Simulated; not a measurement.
Problem. Isoelectronic series with 60 electrons, all held in the configuration [Xe] 4f4 6s2, which need not be the ground one along the series. Method: Dirac Kohn-Sham, PBE, spin-unpolarised, spherical densities, finite nucleus; open shells fill j = l - 1/2 first; Fermi nuclear charge, rms radius of each element as measured or else 0.836 A^(1/3) + 0.57 fm; computed with a radial shooting solver on a logarithmic mesh with Libxc functionals. Total energies (hartree) and orbital eigenvalues (eV):

| ion | E (hartree) | 4f5/2 | 6s1/2 |
|---|---|---|---|
| Nd | -9629.3831 | -1.8404 | -3.4967 |
| Sm2+ | -10432.6230 | -34.0540 | -17.6660 |
| Gd4+ | -11274.0354 | -78.1851 | -37.0708 |
| Dy6+ | -12153.9975 | -131.6069 | -60.8385 |
| Er8+ | -13073.0525 | -193.4183 | -88.6408 |
| Yb10+ | -14031.7902 | -263.1457 | -120.3092 |
| Hf12+ | -15030.9227 | -340.4993 | -155.7502 |
| W14+ | -16071.2098 | -425.2858 | -194.9126 |
| Os16+ | -17153.4422 | -517.3691 | -237.7722 |
| Pt18+ | -18278.5739 | -616.6487 | -284.3245 |
| Hg20+ | -19447.5253 | -723.0488 | -334.5783 |
| Pb22+ | -20661.3825 | -836.5105 | -388.5550 |
| Po24+ | -21921.2449 | -956.9873 | -446.2845 |
| Rn26+ | -23228.2277 | -1084.443 | -507.8044 |
| Ra28+ | -24584.0922 | -1218.844 | -573.1680 |
| Th30+ | -25989.9951 | -1360.168 | -642.4260 |
| U32+ | -27447.5997 | -1508.392 | -715.6425 |
| Cm36+ | -30526.4382 | -1825.468 | -874.2693 |
| Cf38+ | -32151.1026 | -1994.294 | -959.8366 |

Estimate the row of Pu34+.

Solution. E (hartree) -28958.8837; 4f5/2 -1663.499; 6s1/2 -792.8925.

Timing: 20 timed runs behind this took 0.13 to 0.15 s of wall time each (median 0.14 s), on one thread (processor not recorded).
